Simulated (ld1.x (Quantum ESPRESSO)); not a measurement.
## Ti (Z = 22): TM pseudisation with PBE, scalar-relativistic reference atom.

* Element: titanium (Ti)
* Generator: ld1.x (Quantum ESPRESSO) 7.5
* Type: norm-conserving Troullier–Martins (Kleinman–Bylander form)
* Functional: PBE
* Relativity: scalar-relativistic
* Frozen core: [Ne] 3s2
* Valence charge: 10
* Reference configuration: 3p6 3d2 4s1 4p0 (charge +1)
* Partial waves: 4s (bound): rc 2.15 bohr; 3p (bound): rc 1.25 bohr; 3d (bound): rc 1.15 bohr
* Local potential: all-electron potential smoothed inside 1.40 bohr (lloc = -1)
* Core correction: none

All-electron outer shells of the reference configuration (PBE, scalar-relativistic, ld1.x):

```csv
shell,level (eV),outermost node (bohr),outermost maximum (bohr)
3s,-69.92,0.40,0.87
3p,-46.15,0.37,0.90
3d,-11.37,–,0.98
4s,-10.35,1.24,2.74
4p,-6.61,1.37,3.35
```

Question: Estimate the cutoffs (Ry, on a coarse ladder) from which the occupation-weighted sum of valence levels, in a spherical-Bessel basis at the reference potential, stays within 10 and 1 mRy of its value at 400 Ry.

Answer: 120 Ry and 140 Ry.

Question: What does a ghost test show?

Answer: Ghost state, extra bound levels that the all-electron valence spectrum of the same l lacks: s at -63.9 eV. A true bound ghost makes a file unfit for plane-wave use.

Question: Which valence shell sets the plane-wave cutoff?

Answer: 3d: its level needs 140 Ry to come within 1 mRy, against 70 Ry for 3p.

Question: Tests: 3p6 3d2 4s2 4p0; 3p6 3d2 4s0 4p0; 3p6 3d1 4s0 4p0; 3p6 3d2 4s1.5 4p0; 3p6 3d1 4s2 4p1; 3p5 3d2 4s2 4p0; 3p6 3d2 4s0 4p2. Which has the largest error in its energy relative to the reference configuration, and how large is it?

Answer: 3p5 3d2 4s2 4p0, with -144 meV (all-electron minus pseudo) on +38.21 eV.

Cost: the run behind this took 3.2 s (wall time) on one thread (processor not recorded).
